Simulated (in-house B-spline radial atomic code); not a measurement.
**Removing one electron from Lv84+**

Closed shell [Ar] 3d10 4s2 (4p1/2)2. Computed with a B-spline radial code for spherical atoms: Koopmans values of Dirac-Hartree-Fock plus a diagonal self-energy, in second order or with its direct term screened (direct RPA, with the hole-particle interaction, or full time-dependent Hartree-Fock), linearised in energy; no-pair Dirac-Coulomb Hamiltonian, finite nucleus. Shifts add to the Koopmans value (the ΔSCF shift is orbital relaxation alone); the final value takes TDHF screening with Breit and QED.

The shells are closed in jj coupling only; the real ground state mixes other jj configurations.

The configuration is carried over from the isoelectronic series.

Command:
```bash
python run_mb.py task.json out
```
Settings (nuclear radius in fm, box in bohr, cutoff in hartree; a minus after a letter marks j = l - 1/2):
```
basis_form          2
Z                   116
core_configuration  [Ar] 3d10 4s2 4p-2
rms_radius          6.12259
mass_number         293
speed_of_light      137.036
box_radius          1.777
lmax                7
intervals           54
virtual_cutoff      53824.0
```

Run time, properties included: 20 s on 1 thread of Intel(R) Xeon(R) 6975P-C (shared host).

Energies in eV:

| subshell | Koopmans | ΔSCF shift | second order | direct RPA | hole-particle | TDHF | Breit + QED | final |
| --- | --- | --- | --- | --- | --- | --- | --- | --- |
| 4p1/2 | 8556.07 | -0.762 | ? | ? | ? | ? | ? | ? |
| 4s1/2 | 8774.91 | -0.680 | 1.055 | 1.100 | 1.055 | 1.066 | -23.236 | 8752.74 |

What does the self-energy do to 4p1/2?

It shifts the removal energy by 1.428 eV in second order, 1.415 with direct RPA, 1.416 with the hole-particle term and 1.430 with TDHF screening (quasi-particle weight 0.999); Breit and QED add -24.499 eV. The final value is 8533.01 eV.
